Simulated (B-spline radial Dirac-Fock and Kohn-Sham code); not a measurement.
**Electron momentum distribution of Md³⁺: Compton profiles**

System: the Md³⁺ ion, configuration [Rn] 5f12.

Calculated with a radial B-spline solver, using the impulse approximation on Dirac-Fock orbitals of the configuration average with a finite nucleus. pz is in atomic units of momentum; subshell profiles are per electron, for a selection of subshells; open shells are spread over both j values by their weights.

| pz | J total | J 3s1/2 | J 4p1/2 | J 5f5/2 | J 6p3/2 |
| --- | --- | --- | --- | --- | --- |
| 0 | 9.446 | 0.0507 | 0.0614 | 0.134 | 0.374 |
| 0.2 | 9.399 | 0.0506 | 0.0614 | 0.134 | 0.374 |
| 0.3 | 9.336 | 0.0506 | 0.0614 | 0.134 | 0.372 |
| 0.4 | 9.242 | 0.0506 | 0.0614 | 0.134 | 0.367 |
| 0.5 | 9.114 | 0.0505 | 0.0614 | 0.134 | 0.357 |
| 0.6 | 8.950 | 0.0504 | 0.0614 | 0.134 | 0.343 |
| 0.8 | 8.528 | 0.0503 | 0.0614 | 0.134 | 0.297 |
| 1 | 8.025 | 0.0500 | 0.0614 | 0.133 | 0.237 |
| 1.2 | 7.508 | 0.0497 | 0.0613 | 0.132 | 0.173 |
| 1.4 | 7.031 | 0.0494 | 0.0613 | 0.130 | 0.117 |
| 1.6 | 6.618 | 0.0491 | 0.0611 | 0.127 | 0.0747 |
| 1.8 | 6.268 | 0.0486 | 0.0610 | 0.123 | 0.0465 |
| 2 | 5.965 | 0.0482 | 0.0608 | 0.117 | 0.0300 |
| 2.5 | 5.301 | 0.0468 | 0.0599 | 0.100 | 0.0176 |
| 3 | 4.653 | 0.0452 | 0.0585 | 0.0804 | 0.0171 |
| 4 | 3.450 | 0.0415 | 0.0538 | 0.0453 | 0.0109 |
| 5 | 2.626 | 0.0371 | 0.0467 | 0.0223 | 0.00415 |
| 7 | 1.853 | 0.0277 | 0.0290 | 0.00453 | 0.00177 |
| 10 | 1.225 | 0.0153 | 0.00987 | 0.00179 | 0.000872 |
| 15 | 0.6255 | 0.00536 | 0.00447 | 0.00124 | 0.000195 |
| 20 | 0.3616 | 0.00386 | 0.00355 | 0.000473 | 0.000138 |
| 30 | 0.1487 | 0.00295 | 0.000624 | 5.29e-05 | 1.78e-05 |
| 40 | 0.07308 | 0.00112 | 0.000252 | 6.82e-06 | 1.35e-05 |
| 60 | 0.02451 | 0.000139 | 0.000185 | < 1e-6 | 5.92e-06 |
| 100 | 0.006140 | 9.73e-05 | 3.66e-05 | < 1e-6 | < 1e-6 |

J(0) = 9.446. The 6p3/2 subshell gives the largest part, 16 %.

Mean momentum ⟨p⟩ by subshell (a.u.): 1s1/2 135, 2s1/2 47.9, 2p1/2 61.5, 2p3/2 46.2, 3s1/2 23.2, 3p1/2 27.6, 3p3/2 23.0, 3d3/2 27.6, 3d5/2 26.4, 4s1/2 12.5, 4p1/2 14.1, 4p3/2 12.2, 4d3/2 13.8, 4d5/2 13.3, 4f5/2 14.8, 4f7/2 14.5, 5s1/2 6.48, 5p1/2 7.00, 5p3/2 6.10, 5d3/2 6.28, 5d5/2 6.03, 5f5/2 5.10, 5f7/2 4.94, 6s1/2 2.73, 6p1/2 2.80, 6p3/2 2.27.
